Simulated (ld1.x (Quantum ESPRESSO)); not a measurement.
Building the PAW potential for Si (LDA (PZ), scalar-relativistic).

Input for ld1.x (Quantum ESPRESSO) 7.5:

```
&input
   title='Si', zed=14., rel=1, dft='PZ', iswitch=3,
   config='[Ne] 3s2 3p2',
   nld=2, rlderiv=1.90, eminld=-3.0, emaxld=5.0, deld=0.02
 /
 &inputp
   pseudotype=3, lpaw=.true., tm=.true., lloc=-1, rcloc=1.10,
   nlcc=.true., new_core_ps=.true., rcore=0.55,
   which_augfun='BESSEL', rmatch_augfun=0.90,
   file_pseudopw='Si.UPF', file_wfcaegen='ae.wfc', file_wfcncgen='nc.wfc', file_beta='beta', file_chi='chi', file_wfcusgen='us.wfc'
 /
4
3S  1  0   2.00   0.00  1.40  1.75  0.0
3S  1  0   0.00  -0.50  1.40  1.75  0.0
3P  2  1   2.00   0.00  0.80  0.80  0.0
3P  2  1   0.00   0.95  0.80  0.80  0.0
 &test
   configts(1)='3s2 3p2'
 /
```

Command:

```bash
ld1.x < Si.in > Si.out
```

Output (shortened: banner, matrices, multipoles, cross overlaps and the repeated all-electron block are left out):

```
[... start of the log left out ...]
     Ekin =     578.502686 Ry,     289.251343 Ha,    7870.930010 eV
     Encl =   -1380.991066 Ry,    -690.495533 Ha,  -18789.340653 eV
     Eh   =     264.037620 Ry,     132.018810 Ha,    3592.414836 eV
     Exc  =     -39.188668 Ry,     -19.594334 Ha,    -533.188995 eV

     normalization and overlap integrals

     s(1S/1S) =  1.000000  <r> =   0.1116  <r2> =    0.0168  r(max) =   0.0732
     s(2S/2S) =  1.000000  <r> =   0.5706  <r2> =    0.3895  r(max) =   0.4543
     s(2P/2P) =  1.000000  <r> =   0.5387  <r2> =    0.3668  r(max) =   0.3861
     s(3S/3S) =  1.000000  <r> =   2.1579  <r2> =    5.4402  r(max) =   1.7744
     s(3P/3P) =  1.000000  <r> =   2.7934  <r2> =    9.4068  r(max) =   2.1403

     ------------------------ End of All-electron run ------------------------

     --------------------- Generating PAW atomic setup --------------------

      Generating local potential from pseudized AE potential:
      Matching radius rcloc =   1.1000

      Local pseudo, rcloc= 1.090 Estimated cut-off energy=    20.18 Ry

      Computing core charge for nlcc:

       r > 0.55 : true rho core
      Core charge pseudized with two Bessel functions
      Integrated core pseudo-charge :   8.48
      Wfc-us  3S rcutus= 1.752  Estimated cut-off energy=    14.41 Ry
      Wfc-us  3S rcutus= 1.752  Estimated cut-off energy=    14.87 Ry

 %%%%%%%%%%%%%%%%%%%%%%%%%%%%%%%%%%%%%%%%%%%%%%%%%%%%%%%%%%%%%%%%%%%%%%%%%%%%%%
     Error in routine invmat (3):
     error in DGETRF
 %%%%%%%%%%%%%%%%%%%%%%%%%%%%%%%%%%%%%%%%%%%%%%%%%%%%%%%%%%%%%%%%%%%%%%%%%%%%%%

     stopping ...
```

The run stopped because a PAW channel has rcut = rcutus, so it is not pseudised and its block of the matrix B = ⟨φ|χ⟩ is zero.

The run took about 0.07 s on one core of a shared server CPU.
